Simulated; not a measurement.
CH4Si, SMILES `C=[SiH2]` (charge 0, multiplicity 1).

Cartesian coordinates (Å):
SMILES: C=[SiH2]
```xyz
6

C     -0.9215     0.0327     0.0343
Si     0.7772    -0.0276    -0.0289
H     -1.4513     0.7023     0.6993
H     -1.5452    -0.5960    -0.5879
H      1.6340     0.8241     0.8138
H      1.5067    -0.9355    -0.9306
```
Charge 0, spin multiplicity 1.

### Question
Give the natural occupations of the active orbitals, the CASSCF energy and the corrected energy for frozen-core fic-MRCISD+Q@CASSCF(2e,2o)/cc-pVTZ // B3LYP-D3(BJ)/def2-TZVP.

### Answer

| Quantity | Value |
|---|---|
| natural occupations | 1.90, 0.10 |
| CASSCF energy | -329.1107 Ha |
| corrected energy | -329.4220 Ha |
| weight of the reference | 0.899 |
